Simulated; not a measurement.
Ideal-gas functions of CH₄ClInSe, SMILES `[CH3][In]([Cl])[SeH]` at 500 K and 1 bar, from a frequency run at PBE0-D4/def2-TZVP.

Molar mass 245.27 g/mol, point group C1 (symmetry number 1), electronic degeneracy 1, moments of inertia 191.228, 480.791, 668.847 u Å². Harmonic wavenumbers (cm⁻¹, unscaled): 26, 74, 99, 102, 236, 241, 349, 522, 587, 717, 747, 1195, 1446, 1447, 2446, 3071, 3168, 3181.

Use S(trans) = R[1.5 ln M + 2.5 ln T − 1.1517]; rotational temperatures θ = 24.2544 K / I; S(rot) = R[ln(√π/σ · √(T³/θAθBθC)) + 1.5]; for each mode x = 1.438777 ν̃/T, S = R[x/(eˣ − 1) − ln(1 − e⁻ˣ)] and H = RT x/(eˣ − 1); 1 cm⁻¹ = 0.0119627 kJ/mol; R = 8.31446 J/(mol·K).

By hand: the entropy, in J/(mol·K).

Translation 188.2. Rotation: θ = 0.1268, 0.0504, 0.0363 K, giving 129.5. Vibration, mode by mode: 29.87, 21.19, 18.78, 18.54, 11.69, 11.52, 8.62, 5.67, 4.88, 3.63, 3.39, 1.22, 0.68, 0.68, 0.06, 0.01, 0.01, 0.01, in all 140.4. Electronic 0.0. Sum 458.1 J/(mol·K).

By hand: H − E and G − E in kJ/mol, counted from the electronic energy.

Zero-point energy ½ × 19654 × 0.0119627 = 117.6; thermal vibration 30.0; translation, rotation and pV give 4 RT = 16.6. H − E = 164.2 kJ/mol, and G − E = 164.2 − 500 × 458.1/1000 = -64.9 kJ/mol.

Vibration gives 31 % of the entropy, 88.4 J/(mol·K) of it from the modes under 150 cm⁻¹: soft modes count most, and the harmonic formula is weakest for them. The sum counts one conformer and one mirror image; others add a mixing term.

Wall-clock times of runs on this molecule (8 atoms): PBE0-D4/def2-TZVP relaxation, 37 s; PBE0-D4/def2-TZVP vibrational analysis, 2.4 min. They ran on 4 threads of Arm Neoverse V1. The hosts were shared, so the times are rough. The program was a development build.
